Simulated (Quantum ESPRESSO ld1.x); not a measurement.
The numbers below are computed, except where a source is named.
Q: Cf82+, configuration [Ne] 3s2 3p4. Level of theory: Dirac Kohn-Sham, PBE, spin-unpolarised, spherical densities, point nucleus; open shells are shared between the two j in proportion to 2j + 1 (ld1.x of Quantum ESPRESSO 7.5).

Spin-orbit splittings of the eigenvalues, e(l+1/2) - e(l-1/2), with zeta = 2 splitting/(2l+1) and mean radii in bohr:

shell  occ.  splitting (eV)  zeta (eV)  <r> j=l-1/2  <r> j=l+1/2
2p        6               ?          ?      0.04061      0.05140
3p        4            1458      971.7       0.1167       0.1331

Estimate the 2p splitting.

A: 5374 eV (zeta = 3583 eV).

The run behind this took 1.3 s on one thread (processor not recorded).
